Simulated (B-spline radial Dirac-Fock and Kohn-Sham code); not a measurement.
## Cf³⁺: scattering cross sections and density moments

System: californium as Cf³⁺, configuration [Rn] 5f8 7p1 (not the ground configuration).

Input file task.json (cfg lists n, l and occupation; rrms is the nuclear radius in fm):

```json
{"items": [{
  "Z": 98,
  "q": 3,
  "cfg": [[1, 0, 2], [2, 0, 2], [2, 1, 6], [3, 0, 2], [3, 1, 6], [3, 2, 10], [4, 0, 2], [4, 1, 6], [4, 2, 10], [4, 3, 14], [5, 0, 2], [5, 1, 6], [5, 2, 10], [5, 3, 8], [6, 0, 2], [6, 1, 6], [7, 1, 1]],
  "A": 251,
  "rrms": 5.8435,
  "do": ["scatter"],
  "s": [0.0, 0.07, 0.08, 0.1, 0.12, 0.14, 0.17, 0.2, 0.24, 0.28, 0.34, 0.4, 0.48, 0.57, 0.68, 0.81, 0.96, 1.15, 1.36, 1.63, 1.94, 2.3, 2.74],
  "pz": [0, 0.1, 0.15, 0.22, 0.32, 0.46, 0.68, 0.99, 1.5, 2.1, 3.1, 4.6, 6.7, 9.9, 14.0, 21.0, 31.0, 46.0, 67.0, 98.0, 140.0],
  "hv_scatter": [1000, 2000, 5000, 10000, 30000, 50000, 100000, 500000]
}]}
```

Command: `python xray_run.py task.json out`

The computed values come from an atomic code on a B-spline grid: configuration-average Dirac-Fock orbitals.

| Item | Value |
| --- | --- |
| Sum of ⟨r⟩ | 50.00 bohr |
| Sum of ⟨r²⟩ | 60.95 bohr² |
| Sum of ⟨1/r⟩ | 883.48 per bohr |
| Langevin diamagnetic susceptibility | -48.3 × 10⁻⁶ cm³/mol |
| Lamb shielding (α²/3)Σ⟨1/r⟩ | 15680 ppm |

Coherent scattering is the Thomson cross section weighted by f₀², without anomalous dispersion; incoherent scattering is Klein-Nishina weighted by S. The Lamb formula is the non-relativistic shielding expression. Electron correlation is left out.

```
hν (keV)  coherent (b)  incoherent (b)  incoherent per electron (b)
       1          5833           1.041                       0.0110
       2          5431           2.963                       0.0312
       5          4004           8.765                       0.0923
      10          2486           16.17                        0.170
      30         733.6           30.67                        0.323
      50         357.0           35.88                        0.378
     100         118.0           38.25                        0.403
     500         6.714           26.59                        0.280
```

Incoherent scattering overtakes coherent scattering between 100 and 500 keV.
